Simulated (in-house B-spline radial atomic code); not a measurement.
Whole-atom quantities along the 32-electron series, configuration 1s2 2s2 2p6 3s2 3p6 3d10 4s2 4p1/2(2). Breit and QED terms are first order and not part of the total energy; the density at the nucleus is averaged over the nuclear charge. Computed with a radial B-spline atomic code at the basis-set limit: Dirac-Hartree-Fock, jj configuration that fills j = l - 1/2 first, finite nuclei.

```
  ion   Z  E/Z² (Eh)  Σ<r²> (bohr²)  n(0)/Z³ (bohr⁻³)  Lamb diamagnetic shielding (ppm)  repulsion over attraction  Breit energy (eV)  self-energy (eV)  vacuum polarisation (eV)
Yb38+  70    -2.6924          1.731            2.7782                           7755.65                   0.086495             368.29            308.78                    -52.63
Lu39+  71    -2.7046         1.6631            2.8761                           7906.92                   0.085237             386.42            325.78                   -56.321
Hf40+  72    -2.7167         1.5988            2.9934                           8059.97                   0.084005              405.2            343.55                   -60.257
Ta41+  73    -2.7288          1.538            3.1122                           8214.75                   0.082797             424.64            362.11                   -64.434
 W42+  74          ?              ?                 ?                                 ?                          ?                  ?                 ?                         ?
Re43+  75    -2.7529         1.4258            3.3668                           8529.85                   0.080454             465.53            401.76                   -73.582
Os44+  76    -2.7649         1.3739            3.4966                           8690.28                   0.079317             487.02            422.91                   -78.578
Ir45+  77    -2.7769         1.3246            3.6461                           8852.83                   0.078201             509.24            444.99                   -83.901
Pt46+  78    -2.7889         1.2778            3.7952                           9017.47                   0.077105             532.19            468.05                   -89.544
Au47+  79    -2.8009         1.2331            3.9562                           9184.35                    0.07603             555.91            492.12                   -95.543
Hg48+  80    -2.8128         1.1906            4.1208                            9353.5                   0.074974              580.4            517.26                   -101.91
Tl49+  81    -2.8249         1.1501            4.2997                           9525.09                   0.073936              605.7             543.5                   -108.68
Pb50+  82    -2.8369         1.1114            4.4838                           9699.15                   0.072916             631.82            570.91                   -115.86
Bi51+  83     -2.849         1.0744              4.68                           9875.83                   0.071913             658.78            599.52                    -123.5
Po52+  84    -2.8611         1.0391            4.8784                           10055.2                   0.070927              686.6            629.38                    -131.6
At53+  85    -2.8733         1.0054            5.1157                           10237.5                   0.069955             715.33            660.54                   -140.27
Rn54+  86    -2.8855        0.97307            5.2873                           10422.3                   0.069002             744.92            693.04                   -149.32
Fr55+  87    -2.8978        0.94212            5.5366                           10610.6                   0.068061             775.49            726.99                   -159.07
Ra56+  88    -2.9102        0.91247            5.7894                             10802                   0.067133             807.03            762.44                   -169.43
Ac57+  89    -2.9226        0.88402               6.1                           10997.2                   0.066217             839.58            799.49                   -180.55
Th58+  90    -2.9352        0.85674            6.3329                           11195.1                   0.065319              873.1            838.16                   -192.14
Pa59+  91          ?              ?                 ?                                 ?                          ?                  ?                 ?                         ?
 U60+  92          ?              ?                 ?                                 ?                          ?                  ?                 ?                         ?
Np61+  93    -2.9736        0.78118            7.3716                           11813.7                   0.062682             980.27             965.1                   -232.27
```

Task: Fill in the row of W42+.

Result: E/Z² (Eh): -2.7409; Σ<r²> (bohr²): 1.4804; n(0)/Z³ (bohr⁻³): 3.235; Lamb diamagnetic shielding (ppm): 8371.34; repulsion over attraction: 0.081614; Breit energy (eV): 444.74; self-energy (eV): 381.5; vacuum polarisation (eV): -68.869.

Task: Fill in the row of Pa59+.

Result: E/Z² (Eh): -2.9479; Σ<r²> (bohr²): 0.83054; n(0)/Z³ (bohr⁻³): 6.7031; Lamb diamagnetic shielding (ppm): 11397.8; repulsion over attraction: 0.064426; Breit energy (eV): 907.75; self-energy (eV): 878.6; vacuum polarisation (eV): -204.8.

Task: Fill in the row of U60+.

Result: E/Z² (Eh): -2.9606; Σ<r²> (bohr²): 0.80538; n(0)/Z³ (bohr⁻³): 6.9349; Lamb diamagnetic shielding (ppm): 11602.8; repulsion over attraction: 0.063554; Breit energy (eV): 943.38; self-energy (eV): 920.84; vacuum polarisation (eV): -217.84.

Task: With what power of Z does the column «Σ<r²> (bohr²)» change over this range?

Result: A fit of the logarithm of its size against log Z from Z = 70 to 93 has slope -2.80. Unscreened non-relativistic hydrogenic orbitals would give -2.

Time and hardware: 24 timed runs behind this took 0.3 to 0.98 s of wall time each (median 0.43 s), on one thread (processor not recorded).
